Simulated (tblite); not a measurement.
Parent: `[CH2:1]=[C:2]([CH2:3][O:4][CH3:5])[C@@H:6]([F:7])[Cl:8]` with C1–C2–C3–O4 126°, C2–C3–O4–C5 179°, C1–C2–C6–F7 -15°, C5H8ClFO.

The geometries are computed with GFN2-xTB (gas phase). One conformer each, not checked by frequencies here.

```json
{"coordinate of the parent": "C1=C2", "value": "1.323 Å"}
{"coordinate of the parent": "C2–C3", "value": "1.504 Å"}
{"coordinate of the parent": "C3–O4", "value": "1.412 Å"}
{"coordinate of the parent": "O4–C5", "value": "1.405 Å"}
{"coordinate of the parent": "C2–C6", "value": "1.497 Å"}
{"coordinate of the parent": "C6–F7", "value": "1.355 Å"}
{"coordinate of the parent": "C6–Cl8", "value": "1.799 Å"}
{"coordinate of the parent": "C1–C2–C3", "value": "124.2°"}
{"coordinate of the parent": "C1–C2–C6", "value": "122.2°"}
{"coordinate of the parent": "C3–C2–C6", "value": "113.6°"}
{"coordinate of the parent": "C2–C3–O4", "value": "109.0°"}
{"coordinate of the parent": "C3–O4–C5", "value": "112.9°"}
{"coordinate of the parent": "C2–C6–F7", "value": "112.7°"}
{"coordinate of the parent": "C2–C6–Cl8", "value": "109.2°"}
{"coordinate of the parent": "F7–C6–Cl8", "value": "107.4°"}
```

Question: How does the shared frame change in `[CH3:1][O:2][CH2:3][C@@H:4]([CH3:5])[C@H:6]([F:7])[Cl:8]` with C1–O2–C3–C4 180°, O2–C3–C4–C5 174°, C3–C4–C6–F7 -67°, C5H10ClFO? Atoms pair as C1 = C5, C2 = C4, C3 = C3, O4 = O2, C5 = C1, C6 = C6, F7 = F7, Cl8 = Cl8 (parent first).

Answer: 
```csv
parent,relative,value in the relative,change
C1=C2,C5–C4,1.525 Å,+0.202
C2–C3,C4–C3,1.532 Å,+0.028
C3–O4,C3–O2,1.409 Å,-0.003
O4–C5,O2–C1,1.405 Å,0.000
C2–C6,C4–C6,1.526 Å,+0.029
C6–F7,C6–F7,1.361 Å,+0.006
C6–Cl8,C6–Cl8,1.780 Å,-0.019
C1–C2–C3,C5–C4–C3,111.4°,-12.8
C1–C2–C6,C5–C4–C6,111.6°,-10.6
C3–C2–C6,C3–C4–C6,108.3°,-5.3
C2–C3–O4,C4–C3–O2,108.6°,-0.4
C3–O4–C5,C3–O2–C1,113.0°,+0.1
C2–C6–F7,C4–C6–F7,110.9°,-1.8
C2–C6–Cl8,C4–C6–Cl8,111.3°,+2.1
F7–C6–Cl8,F7–C6–Cl8,107.8°,+0.4
```

Of the parent's bonds, C1–C2 changes most (+0.202 Å). Point group C1 → C1.

Question: How does the shared frame change in `[CH2:1]=[C:2]([CH2:3][O:4][CH3:5])[CH:6]([F:7])[F:8]` with C1–C2–C3–O4 125°, C2–C3–O4–C5 177°, C1–C2–C6–F7 113°, C5H8F2O? Atoms pair as C1 = C1, C2 = C2, C3 = C3, O4 = O4, C5 = C5, C6 = C6, F7 = F8 (parent first).

Answer: 
| parent | relative | value in the relative | change |
| --- | --- | --- | --- |
| C1=C2 | C1=C2 | 1.321 Å | -0.002 |
| C2–C3 | C2–C3 | 1.503 Å | -0.001 |
| C3–O4 | C3–O4 | 1.412 Å | 0.000 |
| O4–C5 | O4–C5 | 1.405 Å | 0.000 |
| C2–C6 | C2–C6 | 1.507 Å | +0.010 |
| C6–F7 | C6–F8 | 1.352 Å | -0.003 |
| C1–C2–C3 | C1–C2–C3 | 124.6° | +0.4 |
| C1–C2–C6 | C1–C2–C6 | 122.4° | +0.2 |
| C3–C2–C6 | C3–C2–C6 | 113.0° | -0.6 |
| C2–C3–O4 | C2–C3–O4 | 108.9° | -0.1 |
| C3–O4–C5 | C3–O4–C5 | 112.9° | 0.0 |
| C2–C6–F7 | C2–C6–F8 | 112.6° | -0.1 |

Of the parent's bonds, C2–C6 changes most (+0.010 Å). Bonds of the relative outside the shared frame: C6–F7 1.363 Å. Point group C1 → C1.

Question: How does the shared frame change in `[CH2:1]=[C:2]([CH2:3][O:4][CH3:5])[CH2:6][C@H:7]([F:8])[Cl:9]` with C1–C2–C3–O4 -125°, C2–C3–O4–C5 179°, C1–C2–C6–C7 92°, C2–C6–C7–F8 -68°, C6H10ClFO? Atoms pair as C1 = C1, C2 = C2, C3 = C3, O4 = O4, C5 = C5, C6 = C6 (parent first).

Answer: 
```
  parent  relative  value in the relative  change
   C1=C2     C1=C2                1.322 Å  -0.001
   C2–C3     C2–C3                1.505 Å  +0.001
   C3–O4     C3–O4                1.414 Å  +0.002
   O4–C5     O4–C5                1.404 Å  -0.001
   C2–C6     C2–C6                1.507 Å  +0.010
C1–C2–C3  C1–C2–C3                 122.3°    -1.9
C1–C2–C6  C1–C2–C6                 122.0°    -0.2
C3–C2–C6  C3–C2–C6                 115.7°    +2.1
C2–C3–O4  C2–C3–O4                 109.9°    +0.9
C3–O4–C5  C3–O4–C5                 112.8°    -0.1
```

Of the parent's bonds, C2–C6 changes most (+0.010 Å). Bonds of the relative outside the shared frame: C6–C7 1.522, C7–F8 1.360, C7–Cl9 1.787 Å. Point group C1 → C1.

Question: How does the shared frame change in `[CH:1]#[C:2]/[CH:3]=[C:4](\[CH2:5][O:6][CH3:7])[C@H:8]([F:9])[Cl:10]` with C3–C4–C5–O6 -129°, C4–C5–O6–C7 180°, C3–C4–C8–F9 17°, C7H8ClFO? Atoms pair as C1 = C3, C2 = C4, C3 = C5, O4 = O6, C5 = C7, C6 = C8, F7 = F9, Cl8 = Cl10 (parent first).

Answer: 
```json
{"parent": "C1=C2", "relative": "C3=C4", "value in the relative": "1.337 Å", "change": "+0.014"}
{"parent": "C2–C3", "relative": "C4–C5", "value in the relative": "1.502 Å", "change": "-0.002"}
{"parent": "C3–O4", "relative": "C5–O6", "value in the relative": "1.412 Å", "change": "0.000"}
{"parent": "O4–C5", "relative": "O6–C7", "value in the relative": "1.405 Å", "change": "0.000"}
{"parent": "C2–C6", "relative": "C4–C8", "value in the relative": "1.492 Å", "change": "-0.005"}
{"parent": "C6–F7", "relative": "C8–F9", "value in the relative": "1.356 Å", "change": "+0.001"}
{"parent": "C6–Cl8", "relative": "C8–Cl10", "value in the relative": "1.805 Å", "change": "+0.006"}
{"parent": "C1–C2–C3", "relative": "C3–C4–C5", "value in the relative": "123.9°", "change": "-0.3"}
{"parent": "C1–C2–C6", "relative": "C3–C4–C8", "value in the relative": "121.7°", "change": "-0.5"}
{"parent": "C3–C2–C6", "relative": "C5–C4–C8", "value in the relative": "114.4°", "change": "+0.8"}
{"parent": "C2–C3–O4", "relative": "C4–C5–O6", "value in the relative": "109.2°", "change": "+0.2"}
{"parent": "C3–O4–C5", "relative": "C5–O6–C7", "value in the relative": "112.7°", "change": "-0.2"}
{"parent": "C2–C6–F7", "relative": "C4–C8–F9", "value in the relative": "112.8°", "change": "+0.1"}
{"parent": "C2–C6–Cl8", "relative": "C4–C8–Cl10", "value in the relative": "109.3°", "change": "+0.1"}
{"parent": "F7–C6–Cl8", "relative": "F9–C8–Cl10", "value in the relative": "107.3°", "change": "-0.1"}
```

Of the parent's bonds, C1–C2 changes most (+0.014 Å). Bonds of the relative outside the shared frame: C1≡C2 1.202, C2–C3 1.407 Å. Point group C1 → C1.

Cost: 5 timed runs behind this (GFN2-xTB geometry optimisation; inputs of 16 to 19 atoms) took 0.3 to 1.6 s of wall time each (median 0.65 s), on one thread of Arm Neoverse N1 or Arm Neoverse V1. The hosts were shared with other jobs.
